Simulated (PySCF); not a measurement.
A survey of ³³S NMR shifts

- shieldings: GIAO PBE0/pcSseg-1
- coordinates at the GFN2-xTB level
- code: PySCF
- no solvent, averaged over atoms made equivalent by symmetry, fast rotation or ring inversion, one computed conformer, relativity neglected

Shieldings were converted by a linear fit to measured shifts: ³³S (scatter 33.3 ppm rms vs sulfate, solution or neat liquid). Occasional misses reach two or three times the rms, and more in compound classes unlike the fitted ones.

(1) Give the ³³S shifts of `C/C=C(\F)SC`.

(2) Match the shifts 552, 98, -245, -319, -473 ppm to `F[C@@H]1CCCS1`, `CC(=S)[C@H](C)F`, `C[C@@H]1S[C@@H]1CF`, `C/C=C(/F)SC`, `Cc1nsnc1F`.

## Answers

(1) 
| compound | environment | δ (ppm) |
| --- | --- | --- |
| C/C=C(\F)SC | sulfide sulfur | -304 |

(2) 552: CC(=S)[C@H](C)F (thione sulfur); 98: Cc1nsnc1F (aromatic ring sulfur); -245: F[C@@H]1CCCS1 (sulfide sulfur); -319: C/C=C(/F)SC (sulfide sulfur); -473: C[C@@H]1S[C@@H]1CF (sulfide sulfur).

Time and hardware: 6 timed runs behind this (PBE0/pcSseg-1 NMR shielding; inputs of 10 to 13 atoms) needed 10 to 24 s of wall time each (median 14 s), on one thread of various AMD EPYC, Arm Neoverse and Intel Xeon processors. The hosts were shared with other jobs.
